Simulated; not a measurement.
H3GeN, SMILES `[NH2][GeH]` (lower singlet) (charge 0, multiplicity 1). This singlet lies 1.86 eV below the relaxed triplet at the level frozen-core CCSD(T)/cc-pVTZ.

Cartesian coordinates (Å):
```xyz
5

N     -0.6032    -0.0351     0.0048
Ge     1.0029    -0.8626     0.1833
H     -1.4725    -0.5341     0.1053
H     -0.7410     0.9416    -0.1991
H      1.8138     0.4903    -0.0944
```
Charge 0, multiplicity 1.

Give the natural occupations of the active orbitals, the CASSCF energy and the corrected energy for the program with frozen-core fic-MRCISD+Q@CASSCF(2e,2o)/cc-pVTZ // PBE0-D3(BJ)/def2-TZVP.


natural occupations: 1.98, 0.02
CASSCF energy: -2131.6330 Ha
corrected energy: -2132.0374 Ha
weight of the reference: 0.896
